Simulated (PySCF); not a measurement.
A series of derivatives of C=CO[SiH3]

Parent skeleton `[CH2:1]=[CH:2][O:3][SiH3:4]`; one hydrogen on atom 1 is replaced by X. Hydrogens on one atom are averaged.

- NMR shieldings at PBE0/pcSseg-1/GIAO
- GFN2-xTB structure
- program: PySCF
- non-relativistic Hamiltonian, one conformer, rapidly exchanging positions averaged, no solvent

δ = σ(ref) − σ, references computed at the same level: ¹³C (σ = 186.93 ppm), ²⁹Si (σ = 349.16 ppm), ¹H (σ = 31.72 ppm) vs TMS; ¹⁷O (σ = 336.08 ppm) vs H2O.

Parent (X = H): C1 94.3, C2 157.2, O3 97.7, Si4 -44.7, H(C1) 4.36, H(C2) 6.72, H(Si4) 4.95 ppm. Effects are Δδ = δ(X) − δ(H), positive for deshielding.

Known members:
```json
{"X": "2-thienyl", "C1": "+19.7", "C2": "-13.5", "O3": "+3.5", "Si4": "+6.8", "H(C1)": "+1.97", "H(C2)": "-0.20", "H(Si4)": "+0.21"}
{"X": "SCF3", "C1": "+6.0", "C2": "+2.6", "O3": "+12.8", "Si4": "+5.6", "H(C1)": "+1.07", "H(C2)": "+0.35", "H(Si4)": "+0.08"}
{"X": "CF=CF2", "C1": "+8.5", "C2": "-10.3", "O3": "+2.4", "Si4": "+9.6", "H(C1)": "+0.81", "H(C2)": "-0.30", "H(Si4)": "+0.11"}
{"X": "CH2Cl", "C1": "+23.0", "C2": "-9.5", "O3": "-9.5", "Si4": "+10.3", "H(C1)": "+0.70", "H(C2)": "-0.33", "H(Si4)": "+0.08"}
{"X": "NHCOCH3", "C1": "+20.0", "C2": "-21.2", "O3": "-34.5", "Si4": "+3.3", "H(C1)": "+2.45", "H(C2)": "-0.12", "H(Si4)": "+0.01"}
```

Four more derivatives gave (Δδ, ppm):
| compound | C1 | C2 | O3 | Si4 | H(C1) | H(C2) | H(Si4) |
| --- | --- | --- | --- | --- | --- | --- | --- |
| 1 | +23.0 | -6.3 | -13.3 | +10.5 | +1.62 | -0.01 | +0.02 |
| 2 | +30.5 | -13.1 | -16.7 | +7.4 | -0.22 | -0.33 | +0.10 |
| 3 | +26.1 | -5.8 | -0.1 | +9.8 | +1.86 | +0.92 | +0.15 |
| 4 | +16.0 | -15.0 | -11.6 | +0.3 | +0.81 | -0.85 | -0.01 |

Their substituents are 4-pyridyl, Cl, SCH3, cPr. Which is which?

Results:

1: X = Cl ([SiH3]O/C=C/Cl); 2: X = cPr ([SiH3]O/C=C\C1CC1); 3: X = 4-pyridyl ([SiH3]O/C=C/c1ccncc1); 4: X = SCH3 (CS/C=C/O[SiH3]).

Experimental scales use liquid or dissolved standards, which lie at an offset from isolated H2O (liquid H2O: subtract about 36 ppm).

Run times: 10 timed runs behind this (PBE0/pcSseg-1 NMR shielding; inputs of 10 to 19 atoms) took 14 to 85 s of wall time each (median 52 s), on one thread of Arm Neoverse N1 or Intel Xeon at 2.7 GHz. The hosts were shared with other jobs.
